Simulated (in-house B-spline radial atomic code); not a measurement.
## RPA and G0W0 on TPSS: Fr7+

Configuration [Xe] 4f14 5d10 6s2, mean-field start TPSS. Computed with a B-spline radial code for spherical atoms: all electrons, scalar-relativistic (spin-free one-electron X2C), finite nucleus, each spin shell either full or empty, empty states to l = 9 with an (l + 1/2)⁻⁴ tail; G0W0 by contour deformation at full frequency.

Without the two-electron picture change, the correlation of inner shells comes somewhat too large for so heavy an element.

Command:
```bash
python run_gw.py task.json out
```
Settings (radii: box in bohr, nucleus in fm):
```
Z                        87
electrons                80
configuration            [Xe] 4f14 5d10 6s2
hamiltonian              x2c
method                   tpss,tpss
lmax                     9
rms_radius               5.6951
spin_polarised           False
box_radius               8.41
intervals                65
ion_configuration        [Xe] 4f14 5d10 6s1
```

Run time, properties included: 12 s on 1 thread of Arm Neoverse V1 (shared host).

Energies (hartree):

```
                                     term         value
                         mean-field total  -24253.63980
Hartree-Fock functional on these orbitals  -24248.00290
                      direct second order       -8.3208
                    second-order exchange        2.0501
                         SOSEX correction        1.9401
```

(1) What is the RPA correlation energy, and what remains with SOSEX?

Quasi-particle levels (eV):

| level | occupied | mean field | Σx - vxc | Σc | QP weight | G0W0 |
| --- | --- | --- | --- | --- | --- | --- |
| 6s | yes | -101.99 | -4.16 | ? | ? | ? |
| 6p | no | -81.06 | 6.56 | -1.83 | 0.972 | -76.32 |

G0W0 = mean field + (Σx - vxc) + Σc, with Σc (partial-wave tail included) taken at the quasi-particle energy. Only the outer levels were computed. Levels of low weight are left out.

(2) Where does G0W0 put 6s?

(3) What does it cost to remove one electron (to [Xe] 4f14 5d10 6s1) by differences of total energies, each species on its own start (correlation terms add to the Hartree-Fock functional)?

Answers

(1) RPA gives -7.3843 hartree (-2.51 eV per electron); RPA + SOSEX gives -5.4443, and the second-order doubles -6.2708 hartree (no singles). RPA lacks exchange-type terms and so overcorrelates at short range.

(2) At -109.00 eV, with Σc = -2.84 eV and a quasi-particle weight of 0.971. The tabulated removal energy is 106 ± 2.1 eV (NIST, tabulated theory); the calculation leaves out spin-orbit coupling, Breit and QED terms, and what these don't explain is the method's own error.

(3) TPSS 108.43 eV, Hartree-Fock functional 105.78 eV, + RPA 108.85 eV, + RPA + SOSEX 108.21 eV, + second order 109.88 eV. Tabulated: 106 ± 2.1 eV (NIST, tabulated theory); the calculation leaves out spin-orbit coupling, Breit and QED terms, and what these don't explain is the method's own error.
